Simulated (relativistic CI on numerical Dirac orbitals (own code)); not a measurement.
## What each ingredient does to the levels of Cf31+

Base calculation: Dirac-Coulomb-Breit CI, KLI orbitals optimised for each configuration, model QED, unscaled Slater integrals.

Configurations in the expansion (outside the closed core [Kr] 4d10): 4f14.5s2.5p5, 4f14.5s.5p6, 4f14.5s2.5p4.5d, 4f14.5s.5p5.5d, 4f14.5s2.5p4.5f, 4f14.5s2.5p4.5g, 4f14.5s.5p5.5f, 4f13.5s2.5p6, 4f14.5p6.5d, 4f14.5s2.5p4.6s, 4f14.5s.5p4.5d2, 4f14.5s.5p5.5g, 4f14.5s2.5p3.5d.5f, 4f14.5s2.5p4.6p, 4f14.5p6.5f, 4f14.5p6.6s, 4f13.5s2.5p5.5d, 4f14.5s.5p4.5d.6s, 4f14.5s.5p5.6s, 4f14.5s2.5p4.6d, 4f14.5s2.5p3.5f.6s, 4f14.5p6.5g, 4f14.5s.5p5.6p, 4f14.5s2.5p4.6f, 4f14.5s2.5p3.5d2, 4f14.5s2.5p2.5d3, 4f14.5s.5p3.5d3, 4f14.5s2.5p2.5d2.5f, 4f14.5s2.5p2.5d2.5g, 4f14.5s.5p3.5d2.5f, 4f14.5s2.5p3.6s2, 4f14.5s2.5p2.5d.6s2, 4f14.5s.5p3.5d.6s2, 4f14.5s2.5p2.5f.6s2, 4f14.5s2.5p2.5g.6s2, 4f14.5s.5p3.5f.6s2. Double excitations out of closed p, d and f shells are left out; levels of such configurations are missing from the list, as are those of other unlisted configurations, and high levels can miss mixing partners. These lack a partner that the ground configuration has and come out too high: 4f14.5s2.5p4.6s, 4f14.5s.5p5.5g, 4f14.5s2.5p4.6p, 4f13.5s2.5p5.5d, 4f14.5s.5p5.6s.

Variants: (1) one mean potential for all configurations. Shifts of the energy above 4f14.5s2.5p5 2P°_3/2, in cm⁻¹, for the lowest level and the first level of each name with at least 55 % of one term (blank where a level changes its place among those of its configuration and J or its character, or is not in the variant):

```csv
Level,Base,Δ(1)
4f14.5s2.5p5 2P°_3/2,0,0
4f14.5s2.5p5 2P°_1/2,830083,-151
4f14.5s2.5p4.5d 2D_3/2,1021185,-680
4f14.5s2.5p4.5d 4F_9/2,1102543,-656
4f14.5s.5p6 2S_1/2,1517971,-312
4f14.5s2.5p4.5d 4D_1/2,1747218,-606
4f14.5s2.5p4.5d 2G_7/2,1802939,-614
4f14.5s2.5p4.5d 2G_9/2,1945098,-599
```

At this charge energies of transitions that change n are usually good to better than 1 %, and those within a shell (Δn = 0) to a few per cent.

Ionisation energy from the two ground configurations alone: base 1038.67 eV. The NIST ASD value (theoretical) is 1050 eV.

LS names give the leading component of a level, which can be under half, so a name can repeat, a term be missing and a line seem to break the LS rules.

Run times: of two timed runs behind this, the shorter needed 16 s of wall time and the longer 18 s, on one thread of AMD EPYC 7R43 (Zen 3). The hosts were shared, so the times are rough.
